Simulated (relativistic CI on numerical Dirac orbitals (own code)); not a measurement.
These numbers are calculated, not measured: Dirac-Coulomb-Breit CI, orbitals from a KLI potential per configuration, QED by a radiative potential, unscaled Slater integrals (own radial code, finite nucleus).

CI space (outside the closed core [Ar] 3d10): 4s2 4p6 4d10 4f2, 4s2 4p6 4d9 4f3, 4s2 4p5 4d10 4f3, 4s2 4p6 4d10 4f 5s, 4s2 4p6 4d10 4f 5p, 4s 4p6 4d10 4f3, 4s2 4p6 4d10 5s2, 4s2 4p6 4d9 4f2 5s, 4s2 4p6 4d10 4f 5d, 4s2 4p6 4d10 5s 5p, 4s2 4p6 4d9 4f2 5p, 4s2 4p6 4d10 4f 5f, 4s2 4p6 4d10 4f 5g, 4s2 4p6 4d10 5p 5d, 4s2 4p6 4d10 4f 6s, 4s2 4p5 4d10 4f2 5s, 4s2 4p6 4d10 4f 6p, 4s2 4p6 4d10 4f 6f, 4s 4p6 4d10 4f2 5s, 4s2 4p6 4d10 4f 7p, 4s2 4p6 4d10 4f 7f, 4s2 4p6 4d10 5p2, 4s2 4p6 4d9 5s 5p2, 4s2 4p6 4d10 5s 5d, 4s2 4p6 4d9 5s2 5d, 4p6 4d10 4f4, 4p6 4d9 4f5, 4p5 4d10 4f5, 4p6 4d9 4f4 5s, 4s2 4p6 4d10 5d2, 4s2 4p6 4d9 5s 5d2. Double excitations out of closed p, d and f shells are left out; levels of such configurations are missing from the list, as are those of other unlisted configurations, and high levels can miss mixing partners. These lack a partner that the ground configuration has and come out too high: 4s2 4p6 4d9 4f2 5p, 4s2 4p5 4d10 4f2 5s.

At this charge energies of transitions that change n are usually good to better than 1 %, and those within a shell (Δn = 0) to a few per cent.

Outline of the computed level scheme of Md LIV. Lowest level of each configuration: 4s2 4p6 4d10 4f2 3H_4 at 0.000 eV; 4s2 4p6 4d9 4f3 5H°_4 at 335.613 eV.

Some strong electric-dipole decays among the lowest 45 levels: 4s2 4p6 4d9 4f3 5I°_6 → 4s2 4p6 4d10 4f2 3H_5 (5.1e+09 s⁻¹).

LS names give the leading component of a level, which can be under half, so a name can repeat, a term be missing and a line seem to break the LS rules.

Run time: the run behind this took 9 s of wall time on one thread of Arm Neoverse V2. The host was shared with other jobs, which can slow a run.
